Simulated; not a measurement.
`C[O][In]([F])[SH]` + `N[CH2][SnH3]` → `CN[CH2][SnH3]` + `[OH][In]([F])[SH]`  (substitution at a C–O bond)

Calculated with an electronic-structure code (gas phase, PBE0-D4/def2-TZVP geometries, no zero-point term in ΔE). CCSD(T)/CBS is the MP2 limit (def2-TZVPP, def2-QZVPP) plus CCSD(T) − MP2 in def2-TZVPP, frozen cores. Functionals use def2-TZVPP. B3LYP here is the variant with VWN-RPA as its local correlation; programs differ in this. def2 core potentials past Kr. For In, Sn outer-core shells are correlated without core-valence functions, which leaves a few kJ/mol of doubt a bond. Each species was taken in one conformer, which may not be the lowest.

`C[O][In]([F])[SH]`:

Z-matrix (Å, degrees):
```
C
O 1 1.412
H 1 1.095 2 109.1
H 1 1.096 2 113.7 3 120.5
H 1 1.096 2 109.9 3 -118.4
In 2 1.961 1 121.8 3 -129.0
S 6 2.345 2 127.7 1 -178.3
F 6 1.948 2 111.8 1 2.3
H 7 1.345 6 92.1 2 0.5
```

`N[CH2][SnH3]`:

Z-matrix (Å, degrees):
```
C
Sn 1 2.157
N 1 1.455 2 109.3
H 1 1.099 2 109.2 3 127.2
H 1 1.093 2 106.3 3 -117.6
H 2 1.706 1 110.5 3 70.9
H 2 1.712 1 108.1 3 -48.5
H 2 1.712 1 110.9 3 -167.7
H 3 1.013 1 111.2 2 -175.6
H 3 1.012 1 111.2 2 65.2
```

`CN[CH2][SnH3]`:

Cartesian coordinates in Å:
```
C 1.125 -0.470 -1.729
N 0.722 -0.417 -0.339
C -0.458 0.392 -0.121
Sn -0.936 0.449 1.978
H 1.979 -1.141 -1.842
H 0.325 -0.803 -2.411
H 1.441 0.526 -2.052
H 0.574 -1.356 0.009
H -0.245 1.421 -0.427
H -1.341 0.067 -0.696
H 0.175 1.433 2.820
H -0.843 -1.149 2.585
H -2.519 1.048 2.225
```

`[OH][In]([F])[SH]`:

Z-matrix (Å, degrees):
```
In
F 1 1.952
S 1 2.344 2 118.1
O 1 1.963 2 112.4 3 180.0
H 3 1.346 1 91.4 2 -0.1
H 4 0.962 1 110.9 2 0.1
```

Is it downhill or uphill in electronic energy at CCSD(T)/CBS, and by how much? (Estimate.)

The calculation gave: Downhill: ΔE = -39.7 kJ/mol.

What do these levels give: B3LYP-D4, ωB97X-V, B2PLYP, r2SCAN, PBE0, B3LYP, HF/def2-TZVPP, SCS-MP2/def2-TZVPP, CCSD/def2-TZVPP, HF/def2-QZVPP, SCS-MP2/def2-QZVPP, HF/CBS(def2)? (Best estimate.)

The program gave: B3LYP-D4 -35.8, ωB97X-V -37.4, B2PLYP -37.1, r2SCAN -37.5, PBE0 -39.0, B3LYP -34.2, HF/def2-TZVPP -31.6, SCS-MP2/def2-TZVPP -40.0, CCSD/def2-TZVPP -38.4, HF/def2-QZVPP -31.2, SCS-MP2/def2-QZVPP -40.4, HF/CBS(def2) -31.1 kJ/mol.

Largest T1 diagnostic among the species: 0.016.

In def2-TZVPP, CCSD(T) changes the Hartree–Fock value by −7.3 kJ/mol (the triples alone add −0.5 kJ/mol) and MP2 changes it by −12.3 kJ/mol.

Wall times of runs on species here (6 to 13 atoms): PBE0-D4/def2-TZVPP single point (4 runs), 2.5 to 3.4 s each on 2 to 4 threads; B3LYP-D4/def2-TZVPP single point (4 runs), 3.8 to 5.5 s each on 2 to 4 threads; CCSD(T)/def2-QZVPP single point, 9.5 s on one NVIDIA H100 GPU, with 2 threads; MP2/def2-QZVPP single point (3 runs), 14 to 30 s each on 2 to 4 threads; CCSD(T)/def2-TZVPP single point (4 runs), 5.5 s to 5.4 min each on 2 to 4 threads, plus one NVIDIA H100 GPU for one of the runs; PBE0-D4/def2-TZVP vibrational analysis (2 runs), 2 min each on 2 to 4 threads. They ran on various AMD EPYC, Arm Neoverse and Intel Xeon processors. The hosts and some GPUs were shared, so the times are rough. The program was a development build.
